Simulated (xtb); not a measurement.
xtb input (GFN1-xTB):

```bash
xtb mol.xyz --gfn 1 --sp --chrg -1 --uhf 0
```
mol.xyz:
```
11

N      1.41620402    -0.22409644     0.95309614
Si     0.02620785     0.10915321    -0.11996131
N     -0.44951125    -1.53192658    -0.64450436
N     -1.26287065     0.52247028     1.04710449
O      0.27531188     1.14664787    -1.26018629
H      1.76066905    -1.16778165     0.82934156
H      2.17905775     0.41556738     0.76684116
H     -1.40493477    -1.74081756    -0.38365272
H     -0.37026691    -1.62808230    -1.64963169
H     -1.77827099     1.33962716     0.74309193
H     -0.88241399     0.71502817     1.96508451
```

Output:

```
           -------------------------------------------------
          |                Calculation Setup                |
           -------------------------------------------------

           -------------------------------------------------
          |                 G F N 1 - x T B                 |
           -------------------------------------------------

        Reference                      10.1021/acs.jctc.7b00118
      * Hamiltonian:
        H0-scaling (s, p, d)           1.850000    2.250000    2.000000
        zeta-weighting                 0.000000
      * Dispersion:
        s8                             2.400000
        a1                             0.630000
        a2                             5.000000
        s9                             0.000000
      * Repulsion:
        kExp                           1.500000
        rExp                           1.000000
      * Coulomb:
        alpha                          2.000000
        third order                    atomic
        anisotropic                    false
      * Halogen bond correction:
        rad-scale                      1.300000
        damping                        0.440000

          ...................................................
          :                      SETUP                      :
          :.................................................:
          :  # basis functions                  38          :
          :  # atomic orbitals                  37          :
          :  # shells                           23          :
          :  # electrons                        32          :
          :  # halogen bonds                     0          :
          :  max. iterations                   250          :
          :  Hamiltonian                  GFN1-xTB          :
          :  restarted?                      false          :
          :  GBSA solvation                  false          :
          :  PC potential                    false          :
          :  electronic temp.          300.0000000     K    :
          :  accuracy                    1.0000000          :
          :  -> integral cutoff          0.2500000E+02      :
          :  -> integral neglect         0.1000000E-07      :
          :  -> SCF convergence          0.1000000E-05 Eh   :
          :  -> wf. convergence          0.2000000E-04 e    :
          :  Broyden damping             0.4000000          :
          :  net charge                         -1          :
          :  unpaired electrons                  0          :
          ...................................................

 iter      E             dE          RMSdq      gap      omega  full diag
   1    -19.8893808 -0.198894E+02  0.741E+00    6.75       0.0  T
   2    -19.9326583 -0.432775E-01  0.457E+00    7.16       1.0  T
   3    -19.9104634  0.221949E-01  0.195E+00    7.11       1.0  T
   4    -19.9445683 -0.341049E-01  0.314E-01    7.22       1.0  T
   5    -19.9462319 -0.166361E-02  0.524E-02    7.21       1.0  T
   6    -19.9462543 -0.223472E-04  0.144E-02    7.19       2.1  T
   7    -19.9462558 -0.153285E-05  0.978E-03    7.20       3.1  T
   8    -19.9462576 -0.174845E-05  0.969E-04    7.20      31.1  T
   9    -19.9462576 -0.137611E-07  0.173E-04    7.20     174.7  T
  10    -19.9462576 -0.334946E-09  0.402E-05    7.20     750.6  T

   *** convergence criteria satisfied after 10 iterations ***

         #    Occupation            Energy/Eh            Energy/eV
      -------------------------------------------------------------
         1        2.0000           -0.5163876             -14.0516
       ...           ...                  ...                  ...
        10        2.0000           -0.2611428              -7.1061
        11        2.0000           -0.2484762              -6.7614
        12        2.0000           -0.2444138              -6.6508
        13        2.0000           -0.2444138              -6.6508
        14        2.0000           -0.1828033              -4.9743
        15        2.0000           -0.1828033              -4.9743
        16        2.0000           -0.1788334              -4.8663 (HOMO)
        17                          0.0855910               2.3291 (LUMO)
        18                          0.0913680               2.4863
        19                          0.0913680               2.4863
        20                          0.1421674               3.8686
        21                          0.1421674               3.8686
       ...                                ...                  ...
        37                          1.5406806              41.9241
      -------------------------------------------------------------
                  HL-Gap            0.2644244 Eh            7.1954 eV
             Fermi-level           -0.0466212 Eh           -1.2686 eV

 SCC (total)                   0 d,  0 h,  0 min,  0.011 sec
 SCC setup                      ...        0 min,  0.000 sec (  1.230%)
 Dispersion                     ...        0 min,  0.000 sec (  0.401%)
 classical contributions        ...        0 min,  0.000 sec (  0.170%)
 integral evaluation            ...        0 min,  0.003 sec ( 25.999%)
 iterations                     ...        0 min,  0.004 sec ( 34.083%)
 molecular gradient             ...        0 min,  0.004 sec ( 36.830%)
 printout                       ...        0 min,  0.000 sec (  1.183%)

         :::::::::::::::::::::::::::::::::::::::::::::::::::::
         ::                     SUMMARY                     ::
         :::::::::::::::::::::::::::::::::::::::::::::::::::::
         :: total energy             -19.783999723004 Eh    ::
         :: gradient norm              0.031663746655 Eh/a0 ::
         :: HOMO-LUMO gap              7.195353583853 eV    ::
         ::.................................................::
         :: SCC energy               -19.946257588762 Eh    ::
         :: -> electrostatic           0.262123597794 Eh    ::
         :: repulsion energy           0.165888791857 Eh    ::
         :: dispersion energy         -0.003630926099 Eh    ::
         :: halogen bond corr.         0.000000000000 Eh    ::
         :: add. restraining           0.000000000000 Eh    ::
         :: total charge              -1.000000000000 e     ::
         :::::::::::::::::::::::::::::::::::::::::::::::::::::

           -------------------------------------------------
          |                Property Printout                |
           -------------------------------------------------

    * Orbital Energies and Occupations

         #    Occupation            Energy/Eh            Energy/eV
      -------------------------------------------------------------
         1        2.0000           -0.5163876             -14.0516
       ...           ...                  ...                  ...
         4        2.0000           -0.4582292             -12.4691
         5        2.0000           -0.3259460              -8.8694
         6        2.0000           -0.3240727              -8.8185
         7        2.0000           -0.3240727              -8.8185
         8        2.0000           -0.3164057              -8.6098
         9        2.0000           -0.2611428              -7.1061
        10        2.0000           -0.2611428              -7.1061
        11        2.0000           -0.2484762              -6.7614
        12        2.0000           -0.2444138              -6.6508
        13        2.0000           -0.2444138              -6.6508
        14        2.0000           -0.1828033              -4.9743
        15        2.0000           -0.1828033              -4.9743
        16        2.0000           -0.1788334              -4.8663 (HOMO)
        17                          0.0855910               2.3291 (LUMO)
Note: The following floating-point exceptions are signalling: IEEE_DENORMAL
normal termination of xtb
        18                          0.0913680               2.4863
        19                          0.0913680               2.4863
        20                          0.1421674               3.8686
        21                          0.1421674               3.8686
        22                          0.1447107               3.9378
        23                          0.2057746               5.5994
        24                          0.2057746               5.5994
        25                          0.2376925               6.4679
        26                          0.3833406              10.4312
        27                          0.4702778              12.7969
       ...                                ...                  ...
        37                          1.5406806              41.9241
      -------------------------------------------------------------
                  HL-Gap            0.2644244 Eh            7.1954 eV
             Fermi-level           -0.0466212 Eh           -1.2686 eV

  Mulliken/CM5 charges         n(s)   n(p)   n(d)
     1N    -0.55576 -0.95852   1.450  4.105  0.000
     2Si    0.40337  0.44823   0.871  1.638  1.087
     3N    -0.55576 -0.95852   1.450  4.105  0.000
     4N    -0.55576 -0.95852   1.450  4.105  0.000
     5O    -0.63913 -0.64404   1.697  4.943  0.000
     6H     0.15043  0.34598   0.850  0.000  0.000
     7H     0.15058  0.34448   0.849  0.000  0.000
     8H     0.15043  0.34598   0.850  0.000  0.000
     9H     0.15058  0.34448   0.849  0.000  0.000
    10H     0.15058  0.34448   0.849  0.000  0.000
    11H     0.15043  0.34598   0.850  0.000  0.000

Wiberg/Mayer (AO) data.
largest (>0.10) Wiberg bond orders for each atom

 ---------------------------------------------------------------------------
     #   Z sym  total        # sym  WBO       # sym  WBO       # sym  WBO
 ---------------------------------------------------------------------------
     1   7 N    3.038 --     2 Si   1.047     7 H    0.953     6 H    0.949
     2  14 Si   5.255 --     5 O    1.968     3 N    1.047     4 N    1.047
                             1 N    1.047
     3   7 N    3.038 --     2 Si   1.047     9 H    0.953     8 H    0.949
     4   7 N    3.038 --     2 Si   1.047    10 H    0.953    11 H    0.949
     5   8 O    2.107 --     2 Si   1.968
     6   1 H    0.995 --     1 N    0.949
     7   1 H    0.993 --     1 N    0.953
     8   1 H    0.995 --     3 N    0.949
     9   1 H    0.993 --     3 N    0.953
    10   1 H    0.993 --     4 N    0.953
    11   1 H    0.995 --     4 N    0.949
 ---------------------------------------------------------------------------

Topologies differ in total number of bonds
Writing topology from bond orders to xtbtopo.mol

 dipole moment from electron density (au)
     X       Y       Z
  -0.1873  -0.7801   0.8574  total (Debye):    2.985

           -------------------------------------------------
          | TOTAL ENERGY              -19.783999723004 Eh   |
          | GRADIENT NORM               0.031663746655 Eh/α |
          | HOMO-LUMO GAP               7.195353583853 eV   |
           -------------------------------------------------

------------------------------------------------------------------------
------------------------------------------------------------------------
 total:
 SCF:
```
